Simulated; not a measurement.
Spin states of WC, started linear. Each multiplicity (1, 7) was relaxed separately, from its own r2SCANh/def2-TZVP with def2 ECPs geometry; that of the singlet:

```xyz
2

W     -0.0199    -0.0273    -0.8547
C      0.0199     0.0273     0.8547
```

Charge 0. Energies are electronic, without zero-point terms. Runs at multiplicity 3, 5 are not shown (unconverged, doubtful or too high), so this orders the listed states alone. The multiplicity alone is fixed; the spatial state is the one that the search reached.

Results with frozen-core CCSD(T)/def2-TZVP with def2 ECPs (restricted for the singlet, unrestricted otherwise):

| state | ΔE (kcal/mol) | <S²> of the reference | point group | bonding | Hessian |
|---|---|---|---|---|---|
| singlet | 0.0 | 0.00 | C∞v | same bonds | minimum |
| septet | 51.1 | 12.61 | C∞v | same bonds | minimum |

- singlet: Bonds (Å): W1–C2 1.740.
- septet: Distances (Å): W1–C2 1.938.

Frozen orbitals beyond the core potentials: 1. Spin–orbit coupling is left out, which matters for heavy atoms.
singlet: The log notes that the restricted HF determinant, a minimum among restricted ones, is lowered by spin polarisation, as is common in HF with low-lying triplets, stretched bonds or diradicals.
septet: <S²> of the reference determinant is 12.61 against 12.00 for a pure state, so the energy is that of a mixture of spin states.
septet: The T1 diagnostic is 0.061, a warning sign for a single-reference method.
